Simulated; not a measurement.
CH6F2Si2 (`C[SiH](F)[SiH2]F`), charge 0, multiplicity 1.

(1) Give a relaxed structure at PBE0-D4/def2-TZVP (the Gaussian-basis code of the program). (An estimate is asked.)

Answers

(1) Computed: 
```xyz
11

C     0.0393   -1.5691   -0.7391
Si   -0.0787   -0.4404    0.7318
F    -1.4841   -0.6912    1.4739
Si    0.0719    1.8289    0.1290
F    -0.8828    2.1186   -1.1332
H     1.0116   -1.4512   -1.2257
H    -0.7376   -1.3415   -1.4720
H    -0.0647   -2.6132   -0.4341
H     0.9949   -0.7428    1.7198
H    -0.3350    2.7426    1.2281
H     1.4653    2.1592   -0.2784
```
This is one stationary point; other conformers may exist.

Wall-clock time of a run on this molecule (11 atoms): PBE0-D4/def2-TZVP relaxation, 21 s. It ran on 4 threads of Intel Xeon 6975P-C. The host was shared with other jobs. The program was a development build.
